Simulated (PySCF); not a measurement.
ZrCpF3, C5H5F3Zr (singlet state).
Bonds: Zr1–C2, Zr1–C3, Zr1–C4, Zr1–C5, Zr1–C6, Zr1–F12, Zr1–F13, Zr1–F14, C2–C3, C2–C6, C3–C4, C4–C5, C5–C6. Hydrogens: H7 on C2; H8 on C3; H9 on C4; H10 on C5; H11 on C6.

The closed-shell ground state was solved at several levels (PySCF, density fitting, gas phase). Isolated species at its PBE0-D3(BJ)/def2-SVP geometry, gas phase. Atoms past krypton carry effective core potentials; spin–orbit coupling is left out.

| level | basis functions | HOMO (eV) | LUMO (eV) | gap (eV) | dipole (D) |
| --- | --- | --- | --- | --- | --- |
| PBE0/pcSseg-1 (def2-TZVP on Zr) | 201 | -8.00 | -1.06 | 6.94 | 3.24 |
| B3LYP/pcSseg-1 (def2-TZVP on Zr) | 201 | -7.74 | -1.29 | 6.45 | 3.17 |

Question: What might B3LYP/def2-SVPD (243 basis functions) give for the same quantities?

Answer: HOMO -7.74 eV, LUMO -1.31 eV, gap 6.43 eV, dipole 3.33 D.

Question: Over all these levels, which gives the widest orbital gap and which the narrowest?

Answer: PBE0/pcSseg-1 (def2-TZVP on Zr) (global hybrid, 25 % exact exchange) has the widest, 6.94 eV, and B3LYP/def2-SVPD (global hybrid, 20 % exact exchange) the narrowest, 6.43 eV. Functional and basis both differ between the two, so the spread mixes both effects.

Question: How far do the dipole and the HOMO energy spread over the levels?

Answer: The dipole runs from 3.17 to 3.33 D (mean 3.25 D) and the HOMO from -8.00 to -7.74 eV.

Wall time of the runs with 14 atoms in the input: B3LYP/pcSseg-1 Zr:def2-TZVP NMR shielding, 53 s; PBE0/pcSseg-1 Zr:def2-TZVP NMR shielding, 58 s; TDDFT B3LYP/def2-SVPD, 6.6 min. They ran on one thread of Arm Neoverse V1. This isn't a like-for-like benchmark. The hosts were shared, so the times are rough.
